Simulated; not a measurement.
def2 core potentials replace the inner electrons of Sn. The geometry has D5h symmetry (within 0.05 Å) and had no frequency check at the DFT level, so a distortion to lower symmetry isn't ruled out.

Species: C10H10Sn (charge 0, multiplicity 1).

All values below come from B3LYP-D3(BJ)/def2-SVP. No frequencies were computed at this level.

Input:
```yaml
crystal:
  periodic: [false, false, false]
  atoms:
    - { symbol: Sn, position_ang: [0.003132, -0.003156, -0.000242] }
    - { symbol: C, position_ang: [0.004547, 1.197542, 2.450666] }
    - { symbol: C, position_ang: [-1.135274, 0.370459, 2.451811] }
    - { symbol: C, position_ang: [-0.700907, -0.969116, 2.454374] }
    - { symbol: C, position_ang: [0.707293, -0.969922, 2.454904] }
    - { symbol: C, position_ang: [1.143283, 0.36903, 2.452722] }
    - { symbol: H, position_ang: [0.005134, 2.266467, 2.578015] }
    - { symbol: H, position_ang: [-2.151533, 0.701509, 2.580019] }
    - { symbol: H, position_ang: [-1.329541, -1.8332, 2.584749] }
    - { symbol: H, position_ang: [1.334874, -1.83475, 2.585392] }
    - { symbol: H, position_ang: [2.159863, 0.698897, 2.581365] }
    - { symbol: C, position_ang: [-0.001842, 1.198416, -2.450254] }
    - { symbol: C, position_ang: [1.136003, 0.368715, -2.456153] }
    - { symbol: C, position_ang: [0.698565, -0.969784, -2.457429] }
    - { symbol: C, position_ang: [-0.709583, -0.967442, -2.45247] }
    - { symbol: C, position_ang: [-1.142557, 0.372569, -2.448069] }
    - { symbol: H, position_ang: [-0.000453, 2.26736, -2.577138] }
    - { symbol: H, position_ang: [2.152469, 0.697536, -2.587944] }
    - { symbol: H, position_ang: [1.324848, -1.835145, -2.590201] }
    - { symbol: H, position_ang: [-1.339571, -1.83074, -2.581034] }
    - { symbol: H, position_ang: [-2.158751, 0.704857, -2.573084] }
basis:
  gaussian: { orbitals: def2-svp }
hamiltonian:
  xc: b3lyp
  dispersion: d3bj
relax:
  max_steps: 150
```

Output:

```
Functional definition: B3LYP
2587 factors; integrals over basis functions are off by at most 4.2e-4 eV
mean field evaluation 1: about -16337.0546 eV, gradient 8.4e1 eV
mean field evaluation 2: about -16301.0214 eV, gradient 1.4e2 eV
mean field evaluation 4: about -16357.7081 eV, gradient 7.1e0 eV
mean field evaluation 8: about -16357.9280 eV, gradient 1.7e-1 eV
mean field evaluation 16: about -16357.9281 eV, gradient 2.6e-5 eV
mean field -16357.92809266 eV, -601.1427696032 hartree, gradient 2.7e-5 eV, S^2 0.000000; 0 other end points of the search recorded, 0 dependent functions left out
reference -16357.92841892 eV, -601.1427815933 hartree; 46, 46 occupied and 170, 170 virtual orbitals, 2587 factors
relax step   1: F+E_penalty+E_count = -16359.07024893 eV  Δ(F+E_penalty+E_count) = +0.000e0 eV  max|allowed force component| = 5.233e-1 eV/Å  Δτ_max = 0.0000 Å  (29 SCF iters, accepted)
these checks for a lower state are left out or cut short: starts, cluster_reference, orbital_swaps, neighbouring_geometries, increment
2587 factors; integrals over basis functions are off by at most 4.3e-4 eV
mean field -16357.91701424 eV, -601.1423624790 hartree, gradient 1.6e-5 eV, S^2 0.000000; 0 other end points of the search recorded, 0 dependent functions left out
reference -16357.91734410 eV, -601.1423746009 hartree; 46, 46 occupied and 170, 170 virtual orbitals, 2587 factors
relax step   2: F+E_penalty+E_count = -16359.16773017 eV  Δ(F+E_penalty+E_count) = -9.748e-2 eV  max|allowed force component| = 7.006e-1 eV/Å  Δτ_max = 0.1455 Å  (30 SCF iters, accepted)
these checks for a lower state are left out or cut short: starts, cluster_reference, orbital_swaps, neighbouring_geometries, increment
2587 factors; integrals over basis functions are off by at most 4.2e-4 eV
mean field evaluation 32: about -16358.1154 eV, gradient 1.7e-5 eV
mean field -16358.11537922 eV, -601.1496522574 hartree, gradient 1.7e-5 eV, S^2 0.000000; 0 other end points of the search recorded, 0 dependent functions left out
reference -16358.11570875 eV, -601.1496643674 hartree; 46, 46 occupied and 170, 170 virtual orbitals, 2587 factors
relax step   3: F+E_penalty+E_count = -16359.28025895 eV  Δ(F+E_penalty+E_count) = -1.125e-1 eV  max|allowed force component| = 1.942e-1 eV/Å  Δτ_max = 0.1098 Å  (30 SCF iters, accepted)
these checks for a lower state are left out or cut short: starts, cluster_reference, orbital_swaps, neighbouring_geometries, increment
2587 factors; integrals over basis functions are off by at most 4.3e-4 eV
mean field -16358.11348225 eV, -601.1495825449 hartree, gradient 1.8e-5 eV, S^2 0.000000; 0 other end points of the search recorded, 0 dependent functions left out
reference -16358.11381162 eV, -601.1495946492 hartree; 46, 46 occupied and 170, 170 virtual orbitals, 2587 factors
relax step   4: F+E_penalty+E_count = -16359.29402093 eV  Δ(F+E_penalty+E_count) = -1.376e-2 eV  max|allowed force component| = 1.276e-1 eV/Å  Δτ_max = 0.0191 Å  (31 SCF iters, accepted)
these checks for a lower state are left out or cut short: starts, cluster_reference, orbital_swaps, neighbouring_geometries, increment
2587 factors; integrals over basis functions are off by at most 4.3e-4 eV
mean field -16357.72980223 eV, -601.1354825646 hartree, gradient 2.6e-5 eV, S^2 0.000000; 0 other end points of the search recorded, 0 dependent functions left out
reference -16357.73013402 eV, -601.1354947577 hartree; 46, 46 occupied and 170, 170 virtual orbitals, 2587 factors
relax step   5: F+E_penalty+E_count = -16359.04594953 eV  Δ(F+E_penalty+E_count) = +2.481e-1 eV  max|allowed force component| = 4.187e-1 eV/Å  Δτ_max = 0.1686 Å  (30 SCF iters, rejected (line search))
these checks for a lower state are left out or cut short: starts, cluster_reference, orbital_swaps, neighbouring_geometries, increment
2587 factors; integrals over basis functions are off by at most 4.3e-4 eV
mean field -16358.07245207 eV, -601.1480747137 hartree, gradient 1.6e-5 eV, S^2 0.000000; 0 other end points of the search recorded, 0 dependent functions left out
reference -16358.07278340 eV, -601.1480868899 hartree; 46, 46 occupied and 170, 170 virtual orbitals, 2587 factors
relax step   6: F+E_penalty+E_count = -16359.30055715 eV  Δ(F+E_penalty+E_count) = -6.536e-3 eV  max|allowed force component| = 2.082e-1 eV/Å  Δτ_max = 0.0409 Å  (31 SCF iters, accepted)
these checks for a lower state are left out or cut short: starts, cluster_reference, orbital_swaps, neighbouring_geometries, increment
2587 factors; integrals over basis functions are off by at most 4.3e-4 eV
mean field -16358.10109319 eV, -601.1491272557 hartree, gradient 2.0e-5 eV, S^2 0.000000; 0 other end points of the search recorded, 0 dependent functions left out
reference -16358.10142332 eV, -601.1491393876 hartree; 46, 46 occupied and 170, 170 virtual orbitals, 2587 factors
relax step   7: F+E_penalty+E_count = -16359.30492068 eV  Δ(F+E_penalty+E_count) = -4.364e-3 eV  max|allowed force component| = 4.180e-2 eV/Å  Δτ_max = 0.0222 Å  (32 SCF iters, accepted)
these checks for a lower state are left out or cut short: starts, cluster_reference, orbital_swaps, neighbouring_geometries, increment
2587 factors; integrals over basis functions are off by at most 4.3e-4 eV
mean field evaluation 64: about -16358.0927 eV, gradient 4.1e-4 eV
mean field -16358.09265572 eV, -601.1488171844 hartree, gradient 1.4e-5 eV, S^2 0.000000; 0 other end points of the search recorded, 0 dependent functions left out
reference -16358.09298624 eV, -601.1488293308 hartree; 46, 46 occupied and 170, 170 virtual orbitals, 2587 factors
relax step   8: F+E_penalty+E_count = -16359.30713201 eV  Δ(F+E_penalty+E_count) = -2.211e-3 eV  max|allowed force component| = 1.478e-2 eV/Å  Δτ_max = 0.0094 Å  (26 SCF iters, accepted)
these checks for a lower state are left out or cut short: starts, cluster_reference, orbital_swaps, neighbouring_geometries, increment
2587 factors; integrals over basis functions are off by at most 4.3e-4 eV
mean field -16358.09214024 eV, -601.1487982408 hartree, gradient 8.7e-6 eV, S^2 0.000000; 0 other end points of the search recorded, 0 dependent functions left out
reference -16358.09247084 eV, -601.1488103899 hartree; 46, 46 occupied and 170, 170 virtual orbitals, 2587 factors
relax step   9: F+E_penalty+E_count = -16359.30720104 eV  Δ(F+E_penalty+E_count) = -6.903e-5 eV  max|allowed force component| = 6.940e-3 eV/Å  Δτ_max = 0.0026 Å  (25 SCF iters, accepted)
2587 factors; integrals over basis functions are off by at most 4.3e-4 eV
mean field -16358.09214024 eV, -601.1487982408 hartree, gradient 8.7e-6 eV, S^2 0.000000; 1 other end points of the search recorded, 0 dependent functions left out
reference -16358.09247084 eV, -601.1488103899 hartree; 46, 46 occupied and 170, 170 virtual orbitals, 2587 factors
Total energy: -16359.30753163 eV, -601.1934630506 hartree
Atom 0 at     0.005736    -0.005374    -0.000023 Å, force    -0.000151     0.000120     0.000128 eV/Å
Atom 1 at     0.004484     1.210880     2.530910 Å, force     0.000146    -0.006686    -0.002961 eV/Å
Atom 2 at    -1.147909     0.374693     2.531353 Å, force     0.006312    -0.002123    -0.003110 eV/Å
Atom 3 at    -0.708685    -0.979617     2.536207 Å, force     0.004152     0.005323    -0.002675 eV/Å
Atom 4 at     0.714970    -0.980407     2.538760 Å, force    -0.004029     0.005648    -0.002250 eV/Å
Atom 5 at     1.155752     0.373280     2.535483 Å, force    -0.006444    -0.002322    -0.002406 eV/Å
Atom 6 at     0.005090     2.300274     2.556261 Å, force    -0.000005     0.006932     0.002531 eV/Å
Atom 7 at    -2.183751     0.712014     2.557183 Å, force    -0.006599     0.002148     0.002516 eV/Å
Atom 8 at    -1.349549    -1.860429     2.565928 Å, force    -0.004090    -0.005568     0.002621 eV/Å
Atom 9 at     1.354677    -1.861993     2.570396 Å, force     0.004063    -0.005552     0.002697 eV/Å
Atom 10 at     2.191913     0.709367     2.564401 Å, force     0.006569     0.002142     0.002662 eV/Å
Atom 11 at    -0.002122     1.211807    -2.530476 Å, force     0.000161    -0.006697     0.002937 eV/Å
Atom 12 at     1.148218     0.372964    -2.538958 Å, force    -0.006422    -0.002271     0.002412 eV/Å
Atom 13 at     0.705964    -0.980244    -2.541343 Å, force    -0.004047     0.005618     0.002247 eV/Å
Atom 14 at    -0.717676    -0.977917    -2.534330 Å, force     0.004223     0.005342     0.002645 eV/Å
Atom 15 at    -1.155414     0.376867    -2.527611 Å, force     0.006280    -0.002126     0.003078 eV/Å
Atom 16 at    -0.000417     2.301208    -2.555431 Å, force    -0.000002     0.006940    -0.002535 eV/Å
Atom 17 at     2.184646     0.707940    -2.570993 Å, force     0.006574     0.002134    -0.002691 eV/Å
Atom 18 at     1.344618    -1.862506    -2.575295 Å, force     0.004035    -0.005576    -0.002721 eV/Å
Atom 19 at    -1.359584    -1.858024    -2.562356 Å, force    -0.004107    -0.005570    -0.002618 eV/Å
Atom 20 at    -2.190965     0.715320    -2.550068 Å, force    -0.006618     0.002146    -0.002506 eV/Å
Dipole moment:     0.000956    -0.000882    -0.000037 e Å
```

Cost: around 4 core-minutes (rough).
